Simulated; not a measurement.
Results of a calculation; reference values are marked as such.
The erbium ion Er3+, 65 electrons, occupied as [Xe] 4f11. Level of theory: Dirac Kohn-Sham, PBE, spin-unpolarised, spherical densities, finite nucleus; open shells fill j = l - 1/2 first; Fermi nuclear charge, rms radius 5.2516 fm (a radial shooting solver on a logarithmic mesh with Libxc functionals).

Unscreened Slater integrals over Kohn-Sham orbitals (hartree). Large and small components are both included. Empty in this configuration: 5d3/2.

\begin{tabular}{lr}
integral & value \\ \hline
F0(4f7/2,4f7/2) & 1.2080 \\
F2(4f7/2,4f7/2) & 0.56614 \\
F4(4f7/2,4f7/2) & 0.35362 \\
F6(4f7/2,4f7/2) & 0.25396 \\
F0(4f7/2,4f5/2) & 1.2175 \\
F2(4f7/2,4f5/2) & 0.57101 \\
F4(4f7/2,4f5/2) & 0.35675 \\
G2(4f7/2,4f5/2) & 0.56946 \\
G4(4f7/2,4f5/2) & 0.35583 \\
G6(4f7/2,4f5/2) & 0.25559 \\
F0(4f7/2,5p3/2) & 0.74193 \\
F2(4f7/2,5p3/2) & 0.24859 \\
G2(4f7/2,5p3/2) & 0.12726 \\
G4(4f7/2,5p3/2) & 0.098323 \\
F0(4f7/2,5p1/2) & 0.78377 \\
G4(4f7/2,5p1/2) & 0.11479 \\
F0(4f7/2,5d3/2) & 0.55818 \\
F2(4f7/2,5d3/2) & 0.14006 \\
G3(4f7/2,5d3/2) & 0.054909 \\
G5(4f7/2,5d3/2) & 0.041456 \\
F0(4f5/2,4f5/2) & 1.2271 \\
F2(4f5/2,4f5/2) & 0.57606 \\
F4(4f5/2,4f5/2) & 0.36002 \\
F0(4f5/2,5p3/2) & 0.74415 \\
F2(4f5/2,5p3/2) & 0.24635 \\
G2(4f5/2,5p3/2) & 0.12377 \\
G4(4f5/2,5p3/2) & 0.096041 \\
F0(4f5/2,5p1/2) & 0.78636 \\
G2(4f5/2,5p1/2) & 0.14690 \\
F0(4f5/2,5d3/2) & 0.55919 \\
F2(4f5/2,5d3/2) & 0.13804 \\
G1(4f5/2,5d3/2) & 0.066709 \\
G3(4f5/2,5d3/2) & 0.053153 \\
F0(5p3/2,5p3/2) & 0.61565 \\
F2(5p3/2,5p3/2) & 0.33228 \\
F0(5p3/2,5p1/2) & 0.63555 \\
G2(5p3/2,5p1/2) & 0.33843 \\
F0(5p3/2,5d3/2) & 0.50289 \\
F2(5p3/2,5d3/2) & 0.24650 \\
G1(5p3/2,5d3/2) & 0.29443 \\
G3(5p3/2,5d3/2) & 0.18133 \\
F0(5p1/2,5p1/2) & 0.65825 \\
F0(5p1/2,5d3/2) & 0.51241 \\
G1(5p1/2,5d3/2) & 0.27431 \\
F0(5d3/2,5d3/2) & 0.43847 \\
F2(5d3/2,5d3/2) & 0.22959 \\
\end{tabular}

The run behind this took 0.24 s of wall time on one thread (processor not recorded).
